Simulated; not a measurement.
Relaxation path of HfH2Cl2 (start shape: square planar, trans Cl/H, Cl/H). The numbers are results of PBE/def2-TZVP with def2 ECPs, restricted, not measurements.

```xyz
5

Hf     0.1369     0.1369     0.0000
H      2.1225     0.1369     0.0000
H      0.1369     2.1225     0.0000
Cl    -2.5331     0.1369     0.0000
Cl     0.1369    -2.5331     0.0000
```
Charge 0, spin multiplicity 1.

Energy above the end point at the optimiser's evaluations (trial steps that it rejected included):

```
evaluation | kcal/mol
        1 | ############################## 26.44
        2 | ###### 4.98
        3 | # 0.70
        4 |  0.12
        5 | # 0.47
        6 |  0.00
        7 |  0.00
        8 |  0.00
```

Distances along the way (Å):

```tsv
evaluation	Hf1–Cl4	Hf1–Cl5	Hf1–H2
1	2.67	2.67	1.99
2	2.42	2.42	1.86
3	2.38	2.38	1.89
5	2.38	2.38	1.86
6	2.38	2.38	1.86
8	2.38	2.38	1.86
```

Outcome: the intended bonds are there, in a shape that is four-coordinate with largest angles of 157° and 157°, trans Cl/H, Cl/H; saddle of order 2, 785i, 256i cm⁻¹ (C2v). Spin–orbit coupling is left out, which matters for heavy atoms. The symmetry of the start probably held the run here. Following the imaginary modes down leads 50.9 kcal/mol lower, to a minimum (same bonds, tetrahedral; C2v).
